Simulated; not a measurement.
Kinetic energies: the exact non-interacting value of the Kohn-Sham orbitals and orbital-free approximations, as 100 (|E| - |E exact|)/|E exact|, negative where the magnitude is too small. Species: Fr [Rn] 7s1; Cu+ [Ar] 3d10; Zn [Ar] 3d10 4s2; As3+ [Ar] 3d10 4s2; Zn+ [Ar] 3d10 4s1. Method: non-relativistic Kohn-Sham, exchange-only B88, spin-polarised, spherical densities, point nucleus; computed with a radial shooting solver on a logarithmic mesh with Libxc functionals. Every spin shell is full or empty, so the densities are truly spherical. Functionals are evaluated on that one density, not self-consistently.

functional            Fr      Cu+       Zn     As3+      Zn+
exact (hartree)  22475.9  1639.00  1778.12  2232.37  1777.80
Thomas-Fermi       -4.48    -6.46    -6.36    -6.10    -6.36
von Weizsacker    -65.59   -50.06   -50.66   -52.17   -50.64
TF + vW           +29.93   +43.47   +42.98   +41.73   +43.00
TF + vW/9          -0.65    -0.91    -0.88    -0.79    -0.88
TF + vW/5          +2.40    +3.53    +3.51    +3.46    +3.51
LC94               +0.04    -0.15    -0.11    -0.03    -0.11
APBEK              +0.06    -0.06    -0.02    +0.05    -0.02
revAPBEK           +0.19    +0.19    +0.22    +0.28    +0.22
Perdew 92          -0.65    -0.90    -0.86    -0.78    -0.86
Thakkar            -0.79    -0.58    -0.56    -0.51    -0.56
Pearson            -0.80    -1.36    -1.29    -1.17    -1.30
LKT               +15.43   +23.64   +23.32   +22.57   +23.34
PG1               +12.02   +18.72   +18.46   +17.85   +18.48
Ernzerhof          -0.45    -0.52    -0.49    -0.42    -0.49

Run times: 5 timed runs behind this needed 0.14 to 0.27 s of wall time each (median 0.15 s), on one thread (processor not recorded).
